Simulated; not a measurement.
Reactions of H5PSe2Si, SMILES `P[Se][SiH2][SeH]`.

Program: an electronic-structure code. Geometries: PBE0-D4/def2-TZVP. ΔE: electronic, gas phase. CCSD(T)/CBS is the MP2 limit (def2-TZVPP, def2-QZVPP) plus CCSD(T) − MP2 in def2-TZVPP, frozen cores. This one scheme is used for every species. For Se outer-core shells are correlated without core-valence functions, which leaves a few kJ/mol of doubt a bond. Scalar relativity is left out up to krypton. Each species was taken in one conformer, which may not be the lowest.

Problem. Order these by ΔE at CCSD(T)/CBS, lowest first. (An estimate is asked.)
A. `P[Se][SiH2][SeH]` + `OCF` → `FCO[SiH2][SeH]` + `P[SeH]`
B. `P[Se][SiH2][SeH]` + CH₃SH → `CSP` + `[SeH][SiH2][SeH]`
C. `P[Se][SiH2][SeH]` + `C1N[SiH2]1` → `PN1C[SiH2]1` + `[SeH][SiH2][SeH]`
D. `P[Se][SiH2][SeH]` + CH₃OH → `O[SiH2][SeH]` + `C[Se]P`
E. `P[Se][SiH2][SeH]` + `OB(F)F` → `FB(F)OP` + `[SeH][SiH2][SeH]`
F. `P[Se][SiH2][SeH]` + `CCO[SiH3]` → `CCO[SiH2]P` + `[SeH][SiH2][SeH]`

Solution. D (-0.85 eV), A (-0.25 eV), F (-0.04 eV), B (+0.10 eV), C (+0.24 eV), E (+0.50 eV).

Largest T1 diagnostic: 0.013, for `FB(F)OP`.

Wall times of runs on species here (5 to 14 atoms): PBE0-D4/def2-TZVPP single point (16 runs), 0.35 to 19 s each; PBE0-D4/def2-TZVP vibrational analysis (14 runs), 7.5 s to 7.7 min each. They ran on 2 to 4 threads of various Arm Neoverse and Intel Xeon processors (where recorded). Some hosts were shared, so the times are rough. The program was a development build.
